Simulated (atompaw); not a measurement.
**Building the PAW (atompaw) potential for chromium (PBEsol, scalar-relativistic).**

chromium, PAW, made with atompaw 4.2.0.5 (PBEsol, scalar-relativistic). Core [Ar], reference 3d5 4s0 4p1. Waves: 4s (bound, empty): rc 3.00 bohr; 4s channel at 0.45 Ry: rc 3.00 bohr; 4p (bound): rc 3.00 bohr; 4p channel at 0.65 Ry: rc 3.00 bohr; 3d (bound): rc 2.35 bohr; 3d channel at 0.5 Ry: rc 2.35 bohr. Local part: ultrasoft scheme with l = 3 at -0.5 Ry, radius 2.35 bohr. Core correction: smooth core density matched at 1.90 bohr. Augmentation charge: besselshape compensation charge, radius 2.95 bohr; PAW radius 3.00 bohr; waves and projectors: custom polynom vanderbiltortho.

All-electron outer shells of the reference configuration (PBEsol, scalar-relativistic, ld1.x):

```csv
shell,level (eV),outermost node (bohr),outermost maximum (bohr)
3s,-75.17,0.36,0.78
3p,-46.75,0.33,0.80
4s,-4.95,1.12,2.71
3d,-4.28,–,0.84
4p,-1.73,1.24,3.80
```

Does the generator finish with these settings?

Yes, a potential is produced.

Estimate the cutoffs (Ry, on a coarse ladder) from which the occupation-weighted sum of valence levels, in a spherical-Bessel basis at the reference potential, stays within 10 and 1 mRy of its value at 400 Ry.

18 Ry and 30 Ry.

What does a ghost test show?

Ghost state, extra bound levels that the all-electron valence spectrum of the same l lacks: s at -8.2 eV. A true bound ghost makes a file unfit for plane-wave use.

Is the overlap operator S = 1 + Σ q|β⟩⟨β| positive definite (Bessel basis up to 400 Ry)?

Yes: its lowest eigenvalue is 0.03 (s channel).

Which valence shell sets the plane-wave cutoff?

3d: its level needs 18 Ry to come within 1 mRy, against 6 Ry for 4p.

Timing: the atompaw run behind this took 9.8 s of wall time on one thread (processor not recorded).
